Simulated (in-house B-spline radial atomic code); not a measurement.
Orbital energies and mean radii along the 53-electron series, configuration [Kr] 4d10 4f7. The effective charge is n√(-2ε), a non-relativistic measure. Computed with a B-spline radial code for spherical atoms: non-relativistic Hartree-Fock, average of the configuration, point nuclei.

For ions that NIST doesn't list, the configuration is carried over from the isoelectronic series.

This level leaves out relativity, spin-orbit splitting included, which matters for heavy ions.

```csv
ion,Z,energy of 4p (Eh),mean radius of 4p (bohr),energy of 2p (Eh),mean radius of 2p (bohr),energy of 3s (Eh),mean radius of 3s (bohr),effective charge of 4p
Bh54+,107,-144.53,0.28213,-983.42,0.049466,-336.32,0.14337,68.008
Hs55+,108,-148.89,0.27869,-1005.43,0.048984,-344.99,0.14188,69.026
Mt56+,109,-153.32,0.27533,-1027.69,0.04851,-353.77,0.14042,70.044
Ds57+,110,-157.8,0.27205,-1050.2,0.048046,-362.67,0.13899,71.061
Rg58+,111,-162.35,0.26885,-1072.96,0.047591,-371.67,0.13759,72.078
Cn59+,112,-166.96,0.26573,-1095.97,0.047144,-380.79,0.13621,73.095
Fl61+,114,-176.37,0.25969,-1142.74,0.046275,-399.36,0.13354,75.127
Mc62+,115,-181.18,0.25678,-1166.5,0.045853,-408.82,0.13224,76.142
Lv63+,116,-186.04,0.25393,-1190.51,0.045438,-418.38,0.13097,77.157
Ts64+,117,-190.96,0.25114,-1214.78,0.04503,-428.06,0.12972,78.172
Og65+,118,-195.95,0.24841,-1239.29,0.04463,-437.85,0.1285,79.186
```

How does the screening of 4p change?

Z less the effective charge goes from 38.99 at Z = 107 to 38.81 at Z = 118.

Cost: 11 timed runs behind this took 0.05 to 0.09 s of wall time each (median 0.08 s), on one thread (processor not recorded).
